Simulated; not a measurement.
Ideal-gas functions of C3H4BrF (`FC/C=C/Br`) at 298.15 K and 1 bar, from a frequency run at PBE0-D4/def2-TZVP.

Molar mass 138.97 g/mol, point group C1 (symmetry number 1), electronic degeneracy 1, moments of inertia 24.477, 547.655, 555.904 u Å². Harmonic wavenumbers (cm⁻¹, unscaled): 98, 153, 240, 326, 478, 744, 815, 970, 1000, 1060, 1127, 1227, 1278, 1307, 1401, 1495, 1706, 3050, 3103, 3195, 3215.

Use S(trans) = R[1.5 ln M + 2.5 ln T − 1.1517]; rotational temperatures θ = 24.2544 K / I; S(rot) = R[ln(√π/σ · √(T³/θAθBθC)) + 1.5]; for each mode x = 1.438777 ν̃/T, S = R[x/(eˣ − 1) − ln(1 − e⁻ˣ)] and H = RT x/(eˣ − 1); 1 cm⁻¹ = 0.0119627 kJ/mol; R = 8.31446 J/(mol·K).

**Question.** By hand: the entropy, in J/(mol·K).

**Answer.** Translation 170.4. Rotation: θ = 0.9909, 0.0443, 0.0436 K, giving 114.3. Vibration, mode by mode: 14.62, 11.02, 7.54, 5.35, 2.99, 1.08, 0.82, 0.44, 0.39, 0.31, 0.23, 0.15, 0.13, 0.11, 0.07, 0.05, 0.02, 0.00, 0.00, 0.00, 0.00, in all 45.3. Electronic 0.0. Sum 330.0 J/(mol·K).

**Question.** By hand: H − E and G − E in kJ/mol, counted from the electronic energy.

**Answer.** Zero-point energy ½ × 27988 × 0.0119627 = 167.4; thermal vibration 7.5; translation, rotation and pV give 4 RT = 9.9. H − E = 184.8 kJ/mol, and G − E = 184.8 − 298.15 × 330.0/1000 = 86.4 kJ/mol.

Vibration gives 14 % of the entropy, 14.6 J/(mol·K) of it from the mode under 150 cm⁻¹: soft modes count most, and the harmonic formula is weakest for them. The sum counts one conformer and one mirror image; others add a mixing term.

Wall-clock times of runs on this molecule (9 atoms): PBE0-D4/def2-TZVP relaxation, 31 s; PBE0-D4/def2-TZVP vibrational analysis, 1.9 min. They ran on 4 threads of AMD EPYC 7B13. The hosts were shared with other jobs. The program was a development build.
